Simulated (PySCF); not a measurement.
PySCF 2.14 output of an unrestricted M06-L calculation on a single atom or ion in cc-pVDZ-X2C, with the spin-free X2C one-electron Hamiltonian (Gaussian nucleus):

```
SCF conv_tol = 1e-09
number electrons alpha = 52  beta = 50
    Y. Zhao and D. G. Truhlar.,  J. Chem. Phys. 125, 194101 (2006)
    Y. Zhao and D. G. Truhlar.,  J. Chem. Phys. 125, 194101 (2006)
    Y. Zhao and D. G. Truhlar.,  Theor. Chem. Acc. 120, 215 (2008)
cycle= 1 E= -37530.6763726574  delta_E= -0.0198  |g|= 0.0235  |ddm|= 0.758
cycle= 2 E= -37530.6765363419  delta_E= -0.000164  |g|= 0.013  |ddm|= 0.122
cycle= 3 E= -37530.6765573769  delta_E= -2.1e-05  |g|= 0.0118  |ddm|= 0.0146
cycle= 4 E= -37530.6765720893  delta_E= -1.47e-05  |g|= 0.000782  |ddm|= 0.00365
cycle= 5 E= -37530.6765722678  delta_E= -1.78e-07  |g|= 4.35e-05  |ddm|= 0.00181
cycle= 6 E= -37530.6765722691  delta_E= -1.29e-09  |g|= 1.4e-05  |ddm|= 0.00016
cycle= 7 E= -37530.6765722691  delta_E= -4.37e-11  |g|= 1.26e-06  |ddm|= 5.14e-05
converged SCF energy = -37530.6765722691  <S^2> = 2.0015359  2S+1 = 3.0010237
```

The run itself started from symmetry-adapted Hartree-Fock orbitals and held the occupation by maximum overlap, on a logarithmic radial grid, so the iterations belong to that start.

Which element, charge and spin multiplicity is this?

Lr⁺ (lawrencium, charge +1), multiplicity 3; the state was [Rn] 5f13 6d1 7s2, one real determinant (an excited configuration).

⟨L²⟩ = 18.03 against 30 for a pure H term, so this real determinant mixes terms. Spin-orbit coupling, absent here, splits the open shell strongly.
